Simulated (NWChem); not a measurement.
C₅H₄O; SMILES C(#C)C1=COC1

```xyz
10

C     -0.0086    -2.7519     0.0000
C      0.0452    -1.5237     0.0000
C      0.0631    -0.1228     0.0000
C      0.9694     0.9033     0.0000
O      0.0965     1.9667     0.0000
C     -0.9939     0.9738     0.0000
H     -0.0456    -3.8318     0.0000
H      2.0586     1.0576     0.0000
H     -1.6116     1.0767    -0.9149
H     -1.6116     1.0767     0.9149
```
Atoms are numbered in this order, from 1.

Computed with NWChem. Coordinates come from a PBE-D3(BJ)/def2-SVP optimisation. Level: PBE/def2-SVP with SMD (1 M gas to 1 M solution), gas-phase geometry.

```
solvent             dielectric constant  solvation free energy (kcal/mol)  cavity-dispersion-structure term (kcal/mol)  dipole in solution (D)
------------------  -------------------  --------------------------------  -------------------------------------------  ----------------------
water                              78.4                              -2.0                                          4.7                    0.56
cyclohexane                        2.02                              -3.9                                         -1.1                    0.48
diethyl ether                      4.24                              -5.2                                         -0.9                    0.53
dimethyl sulfoxide                 46.8                              -4.1                                          1.7                    0.59
1-propanol                         20.5                              -4.0                                          2.3                    0.55
ethanol                            24.9                              -4.1                                          2.3                    0.56
```
